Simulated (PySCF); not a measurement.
C$_{7}$H$_{7}$, charge +1, singlet, at a GFN2-xTB geometry (a state made from the parent by changing its charge). Base run: BLYP/STO-3G (PySCF).

Input for PySCF:
```python
from pyscf import gto, scf, dft

mol = gto.M(
    atom='''
C     1.51137813   -0.14909536   -0.27578870
C     1.08751345   -0.12275180    0.99391285
C    -0.39684115    0.27035426    0.96309709
C    -1.20874322   -0.81598068    0.24234609
C    -0.78544150   -0.84249419   -1.02753972
C     0.23551374    0.19745139   -0.90168838
C    -0.33422105    1.35061802   -0.22463752
H     2.43262325   -0.45827011   -0.72585089
H     1.62071060   -0.41132264    1.88118016
H    -0.81607745    0.65286790    1.89116455
H    -1.90479232   -1.47565506    0.72728006
H    -1.00017235   -1.49461464   -1.84940781
H    -1.31926336    1.67993488   -0.54152157
H     0.33202123    2.17844977   -0.00105472
''',
    basis='sto-3g',
    charge=1,
    verbose=4,
    symmetry=True,
)

mf = dft.RKS(mol)
mf.xc = 'blyp'
mf.kernel()
mf.analyze()
```

Variants of this job, named by their change:

```json
[
 {"change": "base", "ΔE vs base (mEh)": "0.000", "point group used": "Cs", "SCF cycles": "11"},
 {"change": "irrep_nelec = A':28 A\":20", "ΔE vs base (mEh)": "577.3", "point group used": "Cs", "SCF cycles": "10"},
 {"change": "irrep_nelec = A':32 A\":16", "ΔE vs base (mEh)": "305.8", "point group used": "Cs", "SCF cycles": "14"},
 {"change": "symmetry = off", "ΔE vs base (mEh)": "0.000", "point group used": "C1", "SCF cycles": "11"}
]
```
